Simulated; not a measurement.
Species: Po8+. Configuration: [Xe] 4f14 5d8. All-electron calculation, scalar-relativistic Kohn-Sham, LDA (Slater exchange, Perdew-Wang correlation), spin-polarised, spherical densities, finite nucleus; open shells are filled with parallel spins first (spin-orbit coupling, left out, can overturn this in heavy ions); Fermi nuclear charge, rms radius 5.5628 fm. Program: a radial shooting solver on a logarithmic mesh with Libxc functionals.

Normalised radial functions P(r) = r R(r), r in bohr:

| r | 4f down | 5p up | 5d down |
|---|---|---|---|
| 0.001802 | 0.0000 | 0.0089 | 0.0001 |
| 0.002709 | 0.0000 | 0.0172 | 0.0002 |
| 0.004107 | 0.0000 | 0.0333 | 0.0006 |
| 0.006225 | 0.0000 | 0.0631 | 0.0019 |
| 0.009362 | 0.0002 | 0.1137 | 0.0055 |
| 0.01419 | 0.0007 | 0.1932 | 0.0157 |
| 0.02151 | 0.0032 | 0.2904 | 0.0426 |
| 0.03235 | 0.0129 | 0.3480 | 0.1030 |
| 0.04904 | 0.0487 | 0.2476 | 0.2185 |
| 0.07434 | 0.1605 | -0.1039 | 0.3627 |
| 0.1118 | 0.4326 | -0.4646 | 0.3833 |
| 0.1695 | 0.9315 | -0.2372 | 0.0542 |
| 0.2569 | 1.4569 | 0.5471 | -0.4828 |
| 0.3863 | 1.5416 | 0.4960 | -0.4659 |
| 0.5856 | 1.0399 | -0.7120 | 0.3881 |
| 0.8877 | 0.4040 | -1.2432 | 1.0831 |
| 1.335 | 0.0793 | -0.6262 | 0.8548 |
| 2.024 | 0.0055 | -0.1029 | 0.2741 |
| 3.068 | 0.0001 | -0.0038 | 0.0271 |

4f down: eigenvalue -287.13 eV, 0 radial nodes, <r> = 0.427 bohr, 90 % of the charge inside 0.673 bohr. 5p up: eigenvalue -216.88 eV, 3 radial nodes at r = 0.0672, 0.193, 0.467 bohr, <r> = 0.902 bohr, 90 % of the charge inside 1.29 bohr. 5d down: eigenvalue -138.63 eV, 2 radial nodes at r = 0.177, 0.498 bohr, <r> = 1.09 bohr, 90 % of the charge inside 1.59 bohr.

Time and hardware: the calculation behind this took 0.33 s (wall time) on one thread (processor not recorded).
